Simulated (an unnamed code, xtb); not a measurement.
Molecule: PrCl3, charge 0, multiplicity 3. The spin state was set by rule; other spins were not relaxed. SMILES: [Cl][Pr]([Cl])[Cl]

Atoms: Pr1, Cl2, Cl3, Cl4. Bonds: Pr1-Cl2, Pr1-Cl3, Pr1-Cl4.

Optimised bond lengths (Å) and angles (degrees) at several levels: GFN-FF with xtb; GFN1-xTB with xtb; GFN2-xTB with xtb; B3LYP-D3(BJ)/def2-TZVP with the unnamed code.

GFN1-xTB and GFN2-xTB keep the 4f electrons of Pr in the core, so multiplicity 3 there unpairs two valence electrons: an artificial excited state (orbital gaps 0.08 and 0.09 eV), not the 4f² triplet of Pr(III). Both xTB columns, including the distorted, nearly T-shaped GFN2-xTB structure, belong to that state. GFN-FF has no electronic state.

```json
[
 {"coordinate": "Pr1-Cl2", "GFN-FF": "2.388", "GFN1-xTB": "2.458", "GFN2-xTB": "2.525", "B3LYP-D3(BJ)/def2-TZVP": "2.543"},
 {"coordinate": "Pr1-Cl4", "GFN-FF": "2.388", "GFN1-xTB": "2.458", "GFN2-xTB": "2.481", "B3LYP-D3(BJ)/def2-TZVP": "2.548"},
 {"coordinate": "Cl2-Pr1-Cl3", "GFN-FF": "120.0", "GFN1-xTB": "120.5", "GFN2-xTB": "74.7", "B3LYP-D3(BJ)/def2-TZVP": "114.8"},
 {"coordinate": "Cl2-Pr1-Cl4", "GFN-FF": "120.0", "GFN1-xTB": "119.8", "GFN2-xTB": "163.8", "B3LYP-D3(BJ)/def2-TZVP": "117.4"}
]
```
